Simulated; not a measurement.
HBF, charge +1, singlet, geometry from GFN2-xTB (a state made from the parent by changing its charge).

The input:
Input:
```yaml
crystal:
  periodic: [false, false, false]
  atoms:
    - {symbol: B, position_ang: [-0.00000000, -0.00000000, -0.64034444]}
    - {symbol: F, position_ang: [0.00000000, 0.00000000, 0.55728829]}
    - {symbol: H, position_ang: [-0.00000000, -0.00000000, -1.81387242]}
basis:
  gaussian:
    orbitals: def2-SVPD
total_charge: 1
magnetization: {spin_polarized: false}
correlation: {method: ccsd_t, electrons: outside_noble_gas}
accuracy: high
```

Problem. What does this run give for the MP2 correlation energy, T1 diagnostic, total energy, number of basis functions?

Solution. 
| Property | Value |
|---|---|
| MP2 correlation energy | -0.2530 Eh |
| T1 diagnostic | 0.018 |
| total energy | -124.5762 Eh |
| number of basis functions | 51 |
